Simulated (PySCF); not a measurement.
Match the calculated data to a structure.

All candidates are C3H12N2Si2.

* 1H NMR: chemical shifts (computed TMS as zero) by class: 5.35 (1 H), 5.35 (1 H), 4.02 (1 H), 3.90 (3 H), 3.35 (1 H), 3.03 (1 H), 1.24 (1 H), 1.09 (1 H), -0.17 (1 H), -0.23 (1 H) ppm [GIAO PBE0/pcSseg-1]
* Triplet: lowest triplet excitation (Tamm–Dancoff): 5.65 eV [TDA CAM-B3LYP/def2-SVPD]
* NMR, other nuclei: isotropic shieldings of nuclei other than C and H, by class: 223 (1 N), 247 (1 N), 373 (1 Si), 437 (1 Si) ppm [GIAO PBE0/pcSseg-1]
* Polarisability: 99.4 au [CAM-B3LYP/def2-SVPD]
* Rotational structure: rotational constants A, B, C: 3.366, 1.087, 1.010 GHz [GFN2-xTB]
* UV, strongest line: among the 8 lowest singlet transitions: S4 at 6.45 eV (192 nm, f = 0.015) [TDDFT CAM-B3LYP/def2-SVPD]
* 13C NMR: chemical shifts (computed TMS as zero) by class: 54.5 (1 C), 53.0 (1 C), 18.8 (1 C) ppm [GIAO PBE0/pcSseg-1]
* Dipole: 0.79 D [CAM-B3LYP/def2-SVPD]
* UV, first state: lowest singlet excitation: 5.94 eV (209 nm, f = 0.012) [TDDFT CAM-B3LYP/def2-SVPD]

Electronic properties: PySCF, gas phase, density fitting. Levels stand in brackets. One conformer (not necessarily the lowest) at the GFN2-xTB geometry, without solvent, vibrations or thermal averaging. GFN2-xTB frequencies show an imaginary mode (37i cm⁻¹), so this geometry is no minimum at that level. Each NMR value is the plain mean over a class of atoms that symmetry, rotation or inversion makes alike.

Question: Which candidate is it?
A. `CC(C)N1[SiH2]N[SiH2]1`
B. `CN[Si@H]1C[Si@@H](N)C1`
C. `[SiH3]C[C@@H]1CN[SiH2]N1`
D. `C=C(C)[SiH2]N[SiH2]N`

Answer: C. It is `[SiH3]C[C@@H]1CN[SiH2]N1`. Numbering: `[SiH3:1][CH2:2][C@@H:3]1[CH2:4][NH:5][SiH2:6][NH:7]1`. Its formula, C3H12N2Si2, gives 1 degree of unsaturation: 1 ring and 0 π bonds in the structure found. 3 carbons fall into 3 classes; from least to most shielded: ring sp3 carbon bound to nitrogen [C3] (54.5 ppm), ring sp3 carbon bound to nitrogen [C4] (53.0 ppm), chain sp3 carbon bound to silicon [C2] (18.8 ppm). Hydrogen classes from least to most shielded: 1 H on an SiH2 silicon, Si6 (5.35 ppm), 1 H on an SiH2 silicon, Si6 (5.35 ppm), 1 H on an sp3 carbon bound to nitrogen, C3 (4.02 ppm), 3 H on an SiH3 silicon, Si1 (3.90 ppm, a mean of values up to 0.8 ppm apart in this geometry), 1 H on an sp3 carbon bound to nitrogen, C4 (3.35 ppm), 1 H on an sp3 carbon bound to nitrogen, C4 (3.03 ppm), 1 H on an sp3 carbon bound to silicon, C2 (1.24 ppm), 1 H on an sp3 carbon bound to silicon, C2 (1.09 ppm), 1 H on a silicon-bound nitrogen, N5 (-0.17 ppm), 1 H on a silicon-bound nitrogen, N7 (-0.23 ppm). The other shieldings belong to: 223 ppm, silicon-bound nitrogen [N7]; 247 ppm, silicon-bound nitrogen [N5]; 373 ppm, SiH2 silicon [Si6]; 437 ppm, SiH3 silicon [Si1]. The optimised geometry has point group C1 and is an asymmetric top.

The others, at the same levels:
- `CC(C)N1[SiH2]N[SiH2]1` fails: it has 2 carbon classes against 3; its computed 13C shifts are 47.4 (1 C), 29.4 (2 C) ppm, 1H shifts are 5.77 (4 H), 3.00 (1 H), 1.18 (6 H), -0.46 (1 H) ppm and rotational constant A is 2.820 GHz (against 3.366 GHz).
- `C=C(C)[SiH2]N[SiH2]N` fails: its computed 13C shifts are 151.6 (1 C), 131.8 (1 C), 26.5 (1 C) ppm, 1H shifts are 6.18 (1 H), 5.66 (1 H), 5.20 (2 H), 4.98 (2 H), 2.04 (3 H), 0.16 (2 H), -0.21 (1 H) ppm and lowest singlet excitation is 6.56 eV (189 nm, f = 0.010) (against 5.94 eV).
- `CN[Si@H]1C[Si@@H](N)C1` fails: it has 2 carbon classes against 3; its computed 13C shifts are 32.4 (1 C), 8.7 (2 C) ppm, 1H shifts are 5.61 (1 H), 5.21 (1 H), 2.88 (3 H), 0.44 (2 H), 0.36 (1 H), 0.29 (2 H), 0.25 (2 H) ppm and strongest line among the 8 lowest singlet transitions is S6 at 7.08 eV (175 nm, f = 0.064) (against S4 at 6.45 eV).

Each candidate is one conformer, not necessarily the lowest. The conformers computed, where there is a choice (atom-mapped SMILES and torsion angles):
- `[CH3:1][CH:2]([CH3:3])[N:4]1[SiH2:5][NH:6][SiH2:7]1`: C1–C2–N4–Si5 87°
- `[CH2:1]=[C:2]([CH3:3])[SiH2:4][NH:5][SiH2:6][NH2:7]`: C1–C2–Si4–N5 14°, C2–Si4–N5–Si6 -172°, Si4–N5–Si6–N7 173°, H–N7–Si6–N5 175°, H–N7–Si6–N5 -51°
- `[CH3:1][NH:2][Si@H:3]1[CH2:4][Si@@H:5]([NH2:6])[CH2:7]1`: C1–N2–Si3–C4 -179°, H–N6–Si5–C4 161°, H–N6–Si5–C4 -65°

The conformers of `[SiH3]C[C@@H]1CN[SiH2]N1` aren't listed.

Wall time of the runs with 19 atoms in the input: PBE0/pcSseg-1 NMR shielding (4 runs), 34 to 60 s each; TDDFT B3LYP/def2-SVPD, 96 s; TDDFT CAM-B3LYP/def2-SVPD (3 runs), 73 s to 2.1 min each. They ran on one thread of Arm Neoverse N1 or Arm Neoverse V1. Each time covers all that its run computed. The hosts were shared, so the times are rough.
